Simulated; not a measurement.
A set of 12 reactions (substitution), with CCSD(T)/CBS values in kJ/mol:

```
                                                                                reaction     ΔE
                                      `CB(C)C=S` + `[OH][InH2]` → `C[O][InH2]` + `CBC=S`  112.3
                                                   `BC(C)F` + `N=CO` → `CC(F)OC=N` + BH₃   41.7
          `CB[SiH2]C` + `[NH2][Hf]([F])([F])[F]` → `C[NH][Hf]([F])([F])[F]` + `B[SiH2]C`   91.0
                                  `C[N](C)[GeH3]` + `CB(C)S` → `CSB(C)C` + `C[NH][GeH3]`  -17.3
              `C[NH][Hf]([F])([F])[F]` + `OB(O)S` → `COB(O)S` + `[NH2][Hf]([F])([F])[F]`    6.6
                                 `C=C(CC)C(=O)O` + `[SiH3]S` → `CCS[SiH3]` + `C=CC(=O)O`   23.4
 `COC(C)(C)C` + `[NH2][Sn]([Cl])([Cl])[Cl]` → `CC(C)(C)[NH][Sn]([Cl])([Cl])[Cl]` + CH₃OH  -10.9
                                       `CC(C)(Cl)Cl` + `CC(N)N` → `CNC(C)N` + `CC(Cl)Cl`   47.3
`CC[SiH]1[AlH][SiH2]1` + `[OH][Al]([F])[F]` → `C[O][Al]([F])[F]` + `C[SiH]1[AlH][SiH2]1`   54.1
                           `CC(C)(C)[O][AlH2]` + `N=CCl` → `C/N=C/Cl` + `CC(C)[O][AlH2]`   35.5
                                       `CCC(C)(C)S` + `C=COCO` → `C=COCOC` + `CC(C)(C)S`   37.4
                                  `FCC(F)(F)F` + `[SH][SnH3]` → `FC[S][SnH3]` + `FC(F)F`   18.5
```

Program: an electronic-structure code. Geometries: PBE0-D4/def2-TZVP. ΔE: electronic, gas phase. CCSD(T)/CBS is the MP2 limit (def2-TZVPP, def2-QZVPP) plus CCSD(T) − MP2 in def2-TZVPP, frozen cores. This one scheme is used for every species. Functionals use def2-TZVPP. B3LYP here is the variant with VWN-RPA as its local correlation; programs differ in this. Elements past krypton have def2 core potentials. For Ge, Hf, In, Sn outer-core shells are correlated without core-valence functions, which leaves a few kJ/mol of doubt a bond. Scalar relativity is left out up to krypton. Each species was taken in one conformer, which may not be the lowest.

Q: Give the mean, mean absolute and largest difference (level minus CCSD(T)/CBS, kJ/mol) for: PBE-D4, B3LYP-D4, ωB97M-V, r2SCAN, B3LYP, HF/def2-TZVPP, MP2/def2-TZVPP, CCSD/def2-TZVPP, CCSD(T)/def2-TZVPP, HF/def2-QZVPP, SCS-MP2/def2-QZVPP, HF/CBS(def2), MP2/CBS(def2), CCSD/CBS(def2). (Estimate.)

A: Computed: 
```json
{"level": "PBE-D4", "mean": "-2.3", "mean absolute": "5.6", "largest": "-10.7"}
{"level": "B3LYP-D4", "mean": "-3.5", "mean absolute": "5.1", "largest": "-10.3"}
{"level": "ωB97M-V", "mean": "0.0", "mean absolute": "2.7", "largest": "7.7"}
{"level": "r2SCAN", "mean": "-0.5", "mean absolute": "4.7", "largest": "13.9"}
{"level": "B3LYP", "mean": "-3.8", "mean absolute": "8.2", "largest": "20.8"}
{"level": "HF/def2-TZVPP", "mean": "-4.4", "mean absolute": "11.0", "largest": "23.4"}
{"level": "MP2/def2-TZVPP", "mean": "1.0", "mean absolute": "2.6", "largest": "3.9"}
{"level": "CCSD/def2-TZVPP", "mean": "-0.3", "mean absolute": "3.5", "largest": "5.8"}
{"level": "CCSD(T)/def2-TZVPP", "mean": "-0.5", "mean absolute": "2.7", "largest": "-4.6"}
{"level": "HF/def2-QZVPP", "mean": "-4.6", "mean absolute": "11.0", "largest": "23.4"}
{"level": "SCS-MP2/def2-QZVPP", "mean": "-1.2", "mean absolute": "1.4", "largest": "-4.3"}
{"level": "HF/CBS(def2)", "mean": "-4.6", "mean absolute": "11.0", "largest": "23.4"}
{"level": "MP2/CBS(def2)", "mean": "1.5", "mean absolute": "3.7", "largest": "-6.3"}
{"level": "CCSD/CBS(def2)", "mean": "0.2", "mean absolute": "1.4", "largest": "2.9"}
```

The largest T1 diagnostic in the set is 0.019, for `CBC=S` (customary mark 0.02).

CCSD(T)/CBS is a level of theory with its own doubt, and the functionals carry their triple-zeta basis error, so these figures describe this set and don't rank the functionals.

Wall times of runs on species here (4 to 19 atoms): PBE-D4/def2-TZVPP single point (46 runs), 0.65 to 8 s each on 2 to 6 threads, plus one NVIDIA H100 GPU for 6 of the runs; B3LYP-D4/def2-TZVPP single point (46 runs), 0.55 to 15 s each on 2 to 6 threads, plus one NVIDIA H100 GPU for 6 of the runs; wB97M-V/def2-TZVPP single point (46 runs), 1.5 to 32 s each on 2 to 6 threads, plus one NVIDIA H100 GPU for 6 of the runs; MP2/def2-QZVPP single point (37 runs), 3.2 to 52 s each on 2 to 6 threads, plus one NVIDIA H100 GPU for 7 of the runs; PBE0-D4/def2-TZVP relaxation (46 runs), 2 s to 3.9 min each on 2 to 6 threads, plus one NVIDIA H100 GPU for 8 of the runs; PBE0-D4/def2-TZVP vibrational analysis (35 runs), 3.5 s to 8.9 min each on 2 to 4 threads, plus one NVIDIA H100 GPU for one of the runs. They ran on various AMD EPYC, Arm Neoverse and Intel Xeon processors (where recorded). Some hosts and some GPUs were shared, and the program was a development build.
